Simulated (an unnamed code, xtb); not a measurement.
# Relaxing a trial structure of CH4F2Si

The starting geometry of this gas-phase singlet has its atoms placed at random.

```yaml
atoms:
  - { symbol: C, position_ang: [-0.2709, -0.2015, -0.3633] }
  - { symbol: F, position_ang: [0.0769, -0.1968, 0.9115] }
  - { symbol: F, position_ang: [0.2811, -1.4224, 1.2422] }
  - { symbol: Si, position_ang: [-1.2876, 1.4760, -0.7935] }
  - { symbol: H, position_ang: [-1.7787, 0.4315, 0.5675] }
  - { symbol: H, position_ang: [-1.6273, -0.1143, -1.4259] }
  - { symbol: H, position_ang: [0.3973, 2.2589, -0.6806] }
  - { symbol: H, position_ang: [-0.2736, 0.3184, 1.7764] }
```

Question: One run relaxed it with r2SCAN-D4/def2-SVP. What is a likely outcome?

Answer: It ends as `FC(F)[SiH3]`. Distances that change by over a tenth: Si4–H6 (1.74 → 1.49 Å). Contacts that open: F2–F3 (1.29 → 2.22 Å), F2–H8 (1.07 → 2.00 Å). Contacts that close: C1–F3 (2.09 → 1.37 Å), C1–H8 (2.20 → 1.11 Å), Si4–H5 (1.78 → 1.49 Å), Si4–H7 (1.86 → 1.49 Å).

The energy falls by 21.83 eV over 46 steps:

| step | E − E(last) (eV) |
| --- | --- |
| 1 | 21.832 |
| 6 | 10.328 |
| 11 | 4.737 |
| 16 | 3.863 |
| 21 | 3.832 |
| 26 | 3.809 |
| 31 | 3.569 |
| 36 | 2.896 |
| 41 | 0.123 |
| 46 | 0.000 |

Final geometry (Å):

```xyz
8

C     0.0548   -0.2163    0.6721
F     0.8948    0.6377    1.3365
F    -0.6736   -0.9030    1.6072
Si   -1.1414    0.8076   -0.4297
H    -1.8958    1.7267    0.4650
H    -2.0679   -0.1277   -1.1289
H    -0.3387    1.5772   -1.4223
H     0.6849   -0.9523    0.1345
```

From the same start GFN2-xTB ends elsewhere, in pieces: CH3FSi + FH.

From so rough a start the end depends on the optimiser's path, so another program may land elsewhere. No frequencies were run, so the end isn't proven a minimum. Run with the unnamed code, 73 s on 2 threads of Arm Neoverse V1, on a shared host.
